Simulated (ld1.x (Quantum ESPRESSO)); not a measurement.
## Scattering properties, RRKJ potential for protactinium

* Element: protactinium
* Generator: ld1.x (Quantum ESPRESSO) 7.5
* Type: norm-conserving RRKJ (Kleinman–Bylander form)
* Functional: LDA (PZ)
* Relativity: scalar-relativistic
* Frozen core: [Xe] 4f14 5d10
* Valence charge: 13
* Reference configuration: 5f2 6s2 6p6 6d1 7s1.75 7p0 (charge +0.25)
* Partial waves: 6p (bound): rc 3.10 bohr; 6d (bound): rc 2.75 bohr; 5f (bound): rc 1.45 bohr; 6s (bound): rc 2.65 bohr
* Local potential: the s channel
* Core correction: none

Occupied shells without a wave of their own: 7s. They enter only through the test configuration that unscreens the potential.

The phase is arctan(r·u′/u) with u = r·R(r), unwrapped; energies in Ry, scanned from -5 to 5 Ry. A pole is an energy at which the radial function vanishes at the test radius. The pseudo phase is shifted by a multiple of π to meet the all-electron one at the reference energy, and phase errors are pseudo minus all-electron; the curves can meet again beyond the range given. Levels narrower than the energy grid can be missing from the lists of poles.

| channel | radius (bohr) | reference energy (Ry) | poles, all-electron | poles, pseudo | unbroken range about the reference energy with phases within 0.05 rad | phase error 1 Ry above the reference energy (rad) |
| --- | --- | --- | --- | --- | --- | --- |
| s | 3.35 | -3.48 | -3.45, 1.53 | -3.54, 0.17, 4.55 | not even at the reference energy | -0.012 |
| p | 3.35 | -1.76 | -1.62, 2.98 | -1.70, 2.03 | not even at the reference energy | -0.035 |
| d | 3.35 | -0.28 | 0.45 | 0.37, 4.36 | not even at the reference energy | -0.024 |
| f | 3.35 | -0.29 | -0.20, 3.07 | -0.28, 2.65 | not even at the reference energy | -0.188 |

A Bessel basis up to 400 Ry misses an occupied level by 0.53 Ry, so cutoffs and ghosts were not judged. The potential misses its own reference levels by up to 4.0 eV, so it is not fit for use.

Phases in the f channel:

```json
{"E (Ry)": "-5.00", "all-electron": "1.440", "pseudo": "1.439"}
{"E (Ry)": "-4.48", "all-electron": "1.433", "pseudo": "1.432"}
{"E (Ry)": "-3.96", "all-electron": "1.425", "pseudo": "1.424"}
{"E (Ry)": "-3.44", "all-electron": "1.415", "pseudo": "1.413"}
{"E (Ry)": "-2.92", "all-electron": "1.403", "pseudo": "1.400"}
{"E (Ry)": "-2.40", "all-electron": "1.386", "pseudo": "1.383"}
{"E (Ry)": "-1.88", "all-electron": "1.364", "pseudo": "1.360"}
{"E (Ry)": "-1.36", "all-electron": "1.330", "pseudo": "1.322"}
{"E (Ry)": "-0.84", "all-electron": "1.260", "pseudo": "1.237"}
{"E (Ry)": "-0.32", "all-electron": "-0.581", "pseudo": "-1.468"}
{"E (Ry)": "0.20", "all-electron": "-1.857", "pseudo": "-1.912"}
{"E (Ry)": "0.72", "all-electron": "-2.115", "pseudo": "-2.307"}
{"E (Ry)": "1.24", "all-electron": "-3.116", "pseudo": "-3.867"}
{"E (Ry)": "1.76", "all-electron": "-4.299", "pseudo": "-4.487"}
{"E (Ry)": "2.28", "all-electron": "-4.566", "pseudo": "-4.649"}
{"E (Ry)": "2.80", "all-electron": "-4.674", "pseudo": "-4.733"}
{"E (Ry)": "3.32", "all-electron": "-4.744", "pseudo": "-4.799"}
{"E (Ry)": "3.84", "all-electron": "-4.807", "pseudo": "-4.873"}
{"E (Ry)": "4.36", "all-electron": "-4.891", "pseudo": "-4.996"}
{"E (Ry)": "4.88", "all-electron": "-5.071", "pseudo": "-5.349"}
```

The run behind this took 4.7 s on one thread (processor not recorded).
